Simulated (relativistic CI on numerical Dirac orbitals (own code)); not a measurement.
# Bk²⁺: computed level list

Calculated at this level of theory: Dirac-Coulomb-Breit CI, KLI orbitals optimised for each configuration, QED by a radiative potential, valence Slater integrals scaled by 0.85 (own radial code, finite nucleus).

Configuration list (outside the closed core [Rn]): 5f⁹.

The lowest level is 5f⁹ ⁶H°15/2, with 73 % of that term; Hund's rules for 5f⁹ give ⁶H° with J = 15/2, in agreement.

| No. | Configuration | Term | J | E (cm⁻¹) | % | Landé g | jj configuration (%) |
| --- | --- | --- | --- | --- | --- | --- | --- |
| 1 | 5f⁹ | ⁶H° | 15/2 | 0.0 | 73 | 1.291 | 5f7/2^3 (58) |
| 2 | 5f⁹ | ⁶H° | 13/2 | 6401.9 | 85 | 1.256 | 5f5/2^5 5f7/2^4 (71) |
| 3 | 5f⁹ | ⁶F° | 11/2 | 6701.2 | 41 | 1.311 | 5f7/2^3 (51) |
| 4 | 5f⁹ | ⁴F° | 9/2 | 6866.7 | 39 | 1.302 | 5f7/2^3 (67) |
| 5 | 5f⁹ | ⁶H° | 11/2 | 9969.2 | 44 | 1.300 | 5f5/2^5 5f7/2^4 (59) |
| 6 | 5f⁹ | ⁶H° | 9/2 | 11118.3 | 54 | 1.154 | 5f5/2^5 5f7/2^4 (63) |
| 7 | 5f⁹ | ⁶F° | 7/2 | 12034.0 | 50 | 1.227 | 5f5/2^5 5f7/2^4 (74) |
| 8 | 5f⁹ | ⁶F° | 3/2 | 12196.9 | 32 | 1.160 | 5f7/2^3 (68) |
| 9 | 5f⁹ | ⁶H° | 7/2 | 12728.0 | 48 | 1.007 | 5f5/2^4 5f7/2^5 (42) |
| 10 | 5f⁹ | ⁶H° | 5/2 | 13759.6 | 46 | 0.640 | 5f5/2^4 5f7/2^5 (36) |
| 11 | 5f⁹ | ²K° | 15/2 | 14004.7 | 26 | 1.090 | 5f5/2^5 5f7/2^4 (48) |
| 12 | 5f⁹ | ⁶F° | 5/2 | 14551.8 | 56 | 1.104 | 5f5/2^5 5f7/2^4 (57) |
| 13 | 5f⁹ | ⁶F° | 1/2 | 15229.9 | 59 | -0.300 | 5f5/2^5 5f7/2^4 (72) |
| 14 | 5f⁹ | ⁴K° | 17/2 | 18136.1 | 46 | 1.104 | 5f5/2^5 5f7/2^4 (98) |
| 15 | 5f⁹ | ⁴M° | 21/2 | 18721.4 | 78 | 1.120 | 5f5/2^5 5f7/2^4 (84) |
| 16 | 5f⁹ | ⁶F° | 9/2 | 19195.1 | 36 | 1.251 | 5f5/2^4 5f7/2^5 (60) |
| 17 | 5f⁹ | ⁴L° | 19/2 | 19361.3 | 51 | 1.107 | 5f5/2^5 5f7/2^4 (88) |
| 18 | 5f⁹ | ⁴G° | 11/2 | 19603.5 | 51 | 1.227 | 5f5/2^4 5f7/2^5 (55) |
| 19 | 5f⁹ | ⁴I° | 13/2 | 20464.9 | 36 | 1.058 | 5f5/2^5 5f7/2^4 (71) |
| 20 | 5f⁹ | ⁴P° | 5/2 | 20994.0 | 39 | 1.464 | 5f5/2^5 5f7/2^4 (43) |
| 21 | 5f⁹ | ⁶F° | 3/2 | 21047.6 | 43 | 1.365 | 5f5/2^4 5f7/2^5 (40) |
| 22 | 5f⁹ | ⁴D° | 7/2 | 21848.2 | 35 | 1.300 | 5f5/2^5 5f7/2^4 (42) |
| 23 | 5f⁹ | ⁴I° | 11/2 | 22492.7 | 38 | 1.011 | 5f5/2^5 5f7/2^4 (54) |
| 24 | 5f⁹ | ⁴I° | 9/2 | 23784.3 | 22 | 1.021 | 5f5/2^5 5f7/2^4 (63) |
| 25 | 5f⁹ | ⁴M° | 15/2 | 23968.7 | 36 | 0.989 | 5f5/2^4 5f7/2^5 (62) |
| 26 | 5f⁹ | ⁴I° | 9/2 | 25093.4 | 38 | 0.924 | 5f5/2^5 5f7/2^4 (62) |
| 27 | 5f⁹ | ⁴K° | 15/2 | 25169.3 | 27 | 1.081 | 5f5/2^4 5f7/2^5 (49) |
| 28 | 5f⁹ | ⁴D° | 5/2 | 25965.0 | 42 | 1.215 | 5f5/2^4 5f7/2^5 (60) |
| 29 | 5f⁹ | ²D° | 3/2 | 25986.8 | 27 | 1.168 | 5f5/2^5 5f7/2^4 (65) |
| 30 | 5f⁹ | ⁴G° | 7/2 | 26142.1 | 34 | 1.093 | 5f5/2^5 5f7/2^4 (59) |
| 31 | 5f⁹ | ⁴M° | 17/2 | 26506.7 | 58 | 1.047 | 5f5/2^4 5f7/2^5 (92) |
| 32 | 5f⁹ | ²F° | 7/2 | 26512.1 | 43 | 1.206 | 5f5/2^4 5f7/2^5 (51) |
| 33 | 5f⁹ | ⁴H° | 13/2 | 27109.5 | 49 | 1.151 | 5f5/2^5 5f7/2^4 (47) |
| 34 | 5f⁹ | ⁴H° | 11/2 | 27260.8 | 44 | 1.116 | 5f5/2^4 5f7/2^5 (46) |
| 35 | 5f⁹ | ⁴M° | 19/2 | 27389.5 | 62 | 1.088 | 5f5/2^4 5f7/2^5 (90) |
| 36 | 5f⁹ | ⁴G° | 5/2 | 27425.5 | 29 | 0.907 | 5f5/2^5 5f7/2^4 (59) |
| 37 | 5f⁹ | ⁴P° | 1/2 | 28147.8 | 54 | 1.366 | 5f5/2^4 5f7/2^5 (55) |
| 38 | 5f⁹ | ⁴F° | 3/2 | 28579.0 | 47 | 0.875 | 5f5/2^5 5f7/2^4 (70) |
| 39 | 5f⁹ | ⁴L° | 17/2 | 28914.3 | 54 | 1.066 | 5f5/2^4 5f7/2^5 (63) |
| 40 | 5f⁹ | ⁶P° | 7/2 | 28926.2 | 44 | 1.336 | 5f5/2^4 5f7/2^5 (48) |
| 41 | 5f⁹ | ⁴F° | 5/2 | 29100.7 | 29 | 1.104 | 5f5/2^5 5f7/2^4 (39) |
| 42 | 5f⁹ | ⁴G° | 11/2 | 29439.4 | 38 | 1.140 | 5f5/2^4 5f7/2^5 (55) |
| 43 | 5f⁹ | ⁴K° | 13/2 | 29593.5 | 37 | 1.024 | 5f5/2^4 5f7/2^5 (60) |
| 44 | 5f⁹ | ⁴L° | 13/2 | 30688.2 | 43 | 0.931 | 5f5/2^4 5f7/2^5 (44) |
| 45 | 5f⁹ | ⁴G° | 9/2 | 30952.4 | 31 | 1.058 | 5f5/2^5 5f7/2^4 (44) |

Energies count from the lowest computed level; ° marks odd parity. Filled j subshells are mostly left out of the jj labels.

The mean weight of the leading LS term, summed over parents, in these 45 levels is 44 %, and that of the leading jj configuration (from the same eigenvectors) 60 %, so jj coupling describes them better and the LS labels are nominal.

One configuration and one scale for all Slater integrals: terms of lower spin can come out thousands of cm⁻¹ low, and their order can be wrong.

LS names give the leading component of a level, which can be under half, so a name can repeat, a term be missing and a line seem to break the LS rules.

Cost: the calculation behind this took 0.4 s on one thread (processor not recorded).
